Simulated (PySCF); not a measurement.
Be(SiH3)(OSiH3) (BeH6OSi2), SMILES [SiH3][Be][O][SiH3]. Heavy atoms are numbered as in [Be:1]([SiH3:2])[O:6][SiH3:7]. Hydrogens are named by the atom that carries them.

The structure is a stationary point at ωB97X-D3(BJ)/def2-SVP. The values are those of a single conformer.

Calculation: M06-2X/def2-TZVP (PySCF).

ESP charges are fitted to the potential on shells at 1.4 to 2.0 van der Waals radii. Atomic charges (e), one atom of each kind:

```json
[
 {"atom": "Be1", "Löwdin": "-0.01", "meta-Löwdin": "1.19", "IAO": "(withheld)", "ESP fit": "0.48", "Mulliken": "0.17"},
 {"atom": "Si2 (SiH3)", "Löwdin": "0.12", "meta-Löwdin": "-0.19", "IAO": "-0.17", "ESP fit": "-0.13", "Mulliken": "-0.06"},
 {"atom": "H on Si2", "Löwdin": "-0.02", "meta-Löwdin": "-0.08", "IAO": "-0.11", "ESP fit": "-0.02", "Mulliken": "-0.02"},
 {"atom": "O6", "Löwdin": "-0.07", "meta-Löwdin": "-1.19", "IAO": "(withheld)", "ESP fit": "-0.40", "Mulliken": "-0.18"},
 {"atom": "Si7 (SiH3)", "Löwdin": "0.17", "meta-Löwdin": "0.79", "IAO": "0.93", "ESP fit": "0.29", "Mulliken": "0.25"},
 {"atom": "H on Si7", "Löwdin": "-0.05", "meta-Löwdin": "-0.12", "IAO": "(withheld)", "ESP fit": "-0.06", "Mulliken": "-0.04"}
]
```

Problem. Some entries are withheld; supply them. (The exact figures need the calculation; the answer reports its results.)

Solution. 
- Be1, IAO: 1.35
- O6, IAO: -1.30
- H on Si7, IAO: -0.16
